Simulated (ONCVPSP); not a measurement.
**How hard is this germanium ONCV potential?**

```
Element                 : germanium
Generator               : ONCVPSP 4.0.1
Type                    : optimised norm-conserving Vanderbilt (ONCV)
Functional              : PBE
Relativity              : scalar-relativistic
Frozen core             : [Ar]
Valence charge          : 14
Reference configuration : 3d10 4s2 4p2
Partial waves           : 4s: rc 1.88 bohr, ncon 4, nbas 7, qcut 3.2 1/bohr, 3 projectors, debl 3.4 Ha; 4p: rc 1.90 bohr, ncon 4, nbas 7, qcut 3.5 1/bohr, 1 projector; 3d: rc 1.05 bohr, ncon 3, nbas 8, qcut 12.9 1/bohr, 2 projectors, debl 1.6 Ha
Local potential         : polynomial inside 0.70 bohr (lpopt 1, dvloc0 -1 Ha)
Core correction         : Teter function, fcfact 5, rcfact 1.45
```

Task: For each optimised wave give the share of its norm inside rc, the residual kinetic energy above qcut (Ha) and the cutoffs (Ha) for errors of 10, 1, 0.1 and 0.01 mHa per electron.

Result:

```csv
wave,norm inside rc,residual KE,10 mHa,1 mHa,0.1 mHa,0.01 mHa
4s,0.438,8.3e-03,4.9,24.6,33.1,39.5
s projector 2,0.120,1.8e-01,14.2,36.5,45.0,50.5
s projector 3,0.127,4.5e-01,19.9,42.9,65.7,76.8
4p,0.215,1.1e-03,1.8,6.4,29.0,38.4
3d,0.826,1.2e-04,65.1,74.6,84.6,313.7
d projector 2,0.042,2.7e-05,55.0,68.0,78.0,102.6
```

The occupied waves need 75 Ha and 85 Ha for 1 and 0.1 mHa. Note: ghosts flagged at negative energy: p at -17.3 eV; GHOST(+) flagged for s at 71.2 eV. A true bound ghost makes a file unfit for plane-wave use. 3 of 4 tests not solved or not reliable.

The ONCVPSP run behind this needed 3.8 s of wall time on one thread (processor not recorded).
